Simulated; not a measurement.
## One arrangement of a pair

The pair of C4H12N⁺ (SMILES C[N+](C)(C)C, atoms 1–17) and CS2 (SMILES S=C=S, atoms 18–20), both closed shells, in one local arrangement (a lower one may exist), relaxed at PBE0-D4/def2-TZVP:

```xyz
20
angstrom
C 0.9928 -1.0057 -0.4149
N -0.0422 0.0360 -0.6647
C 0.4802 1.3647 -0.2394
C -1.2678 -0.2868 0.1173
C -0.3733 0.0719 -2.1154
H 1.8830 -0.7637 -0.9928
H 1.2298 -1.0167 0.6480
H 0.6008 -1.9734 -0.7231
H -0.2845 2.1183 -0.4189
H 1.3724 1.5945 -0.8195
H 0.7255 1.3221 0.8208
H -2.0182 0.4791 -0.0710
H -1.0174 -0.3100 1.1764
H -1.6416 -1.2593 -0.1982
H -1.1295 0.8359 -2.2871
H -0.7544 -0.9026 -2.4157
H 0.5280 0.3080 -2.6784
S -1.2206 -0.5258 4.1614
C 0.2352 -0.2047 3.7567
S 1.7020 0.1181 3.3588
```

Program: an electronic-structure code. Basis: def2-TZVPPD, with def2-QZVPPD for the basis limit. Cores are frozen in the correlated methods. B3LYP uses VWN-RPA correlation. Extrapolation: Hartree–Fock as exp(−7.88 √X), correlation as X^−2.97. Interaction energies count from these two fragments, frozen as in the pair, with the counterpoise correction; negative means bound.

What is the interaction energy by CCSD(T) at an estimated basis limit (MP2 extrapolated from triple and quadruple zeta, plus CCSD(T) − MP2 in triple zeta)? (Judge from chemistry; the value comes from the calculation.)

By the calculation: -4.60 kcal/mol. Hartree–Fock alone gives -0.18 kcal/mol at the basis limit. It counts from the two fragments frozen as in the pair.

The same quantity by other methods in triple zeta, and each one's difference from that estimate:
```json
{"method": "PBE-D4", "E_int (kcal/mol)": "-5.04", "difference": "-0.44"}
{"method": "revPBE-D4", "E_int (kcal/mol)": "-4.77", "difference": "-0.17"}
{"method": "BLYP-D4", "E_int (kcal/mol)": "-4.74", "difference": "-0.13"}
{"method": "r2SCAN-D4", "E_int (kcal/mol)": "-4.20", "difference": "0.40"}
{"method": "B97M-V", "E_int (kcal/mol)": "-4.49", "difference": "0.11"}
{"method": "PBE0-D4", "E_int (kcal/mol)": "-4.80", "difference": "-0.20"}
{"method": "B3LYP-D4", "E_int (kcal/mol)": "-4.73", "difference": "-0.12"}
{"method": "HSE06-D4", "E_int (kcal/mol)": "-4.78", "difference": "-0.18"}
{"method": "wB97X-V", "E_int (kcal/mol)": "-4.35", "difference": "0.26"}
{"method": "wB97M-V", "E_int (kcal/mol)": "-4.53", "difference": "0.07"}
{"method": "B2PLYP", "E_int (kcal/mol)": "-2.77", "difference": "1.84"}
{"method": "HF", "E_int (kcal/mol)": "-0.12", "difference": "4.48"}
{"method": "MP2", "E_int (kcal/mol)": "-4.78", "difference": "-0.18"}
{"method": "CCSD", "E_int (kcal/mol)": "-3.52", "difference": "1.09"}
{"method": "CCSD(T)", "E_int (kcal/mol)": "-4.19", "difference": "0.41"}
```
Differences are method less estimate.

Which atoms make the shortest contact between the fragments?

H13 and C19, 2.87 Å apart.

Basis-set superposition shift (counterpoise-corrected less uncorrected): CCSD(T) 1.07; MP2 1.04; HF 0.08; PBE0-D4 0.06; wB97M-V 0.08 kcal/mol.

The T1 diagnostic stays at or below 0.020.

For scale, one of the runs: CCSD(T)/def2-TZVPPD, 528 basis functions (an equivalent command: `dft run in.yaml --threads 4 --backend cuda`). The run took 42 s on 4 CPU threads and a share of one NVIDIA H100 (shared host), with 3.2 GiB of host memory at its peak.
